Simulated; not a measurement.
Input for the program (butadiene in a triplet state, not its singlet ground state, with one terminal C–H bond stretched):
Input:
```yaml
crystal:
  periodic: [false, false, false]
  atoms:
    - {symbol: C, position_ang: [1.75215560, 0.25147613, -0.68749424]}
    - {symbol: C, position_ang: [0.65072424, -0.06302300, 0.17455069]}
    - {symbol: C, position_ang: [-0.68760098, 0.05930899, -0.16441999]}
    - {symbol: C, position_ang: [-1.72536322, -0.24553624, 0.67122535]}
    - {symbol: H, position_ang: [2.19762845, 1.23153618, -0.69019923]}
    - {symbol: H, position_ang: [2.19893059, -0.49707672, -1.31918389]}
    - {symbol: H, position_ang: [0.87636187, -0.42737213, 1.17634368]}
    - {symbol: H, position_ang: [-0.91544089, 0.42117700, -1.15939876]}
    - {symbol: H, position_ang: [-2.74759575, -0.13318916, 0.36035018]}
    - {symbol: H, position_ang: [-1.47898411, -0.75358818, 2.06799386]}
basis:
  gaussian:
    orbitals: STO-3G
correlation: {method: sc_nevpt2, electrons: all, active_space: {window: {electrons: 6, orbitals: 6}}}
magnetization: {spin_polarized: false, initial_magnetization: 2}
```

Q: Estimate the number of basis functions that SC-NEVPT2/STO-3G, CASSCF(6,6) returns for this input.

A: 26

Q: What is the computed total energy (SC-NEVPT2/STO-3G, CASSCF(6,6))?

A: -153.1134 Eh

The program is a code for electronic structure.
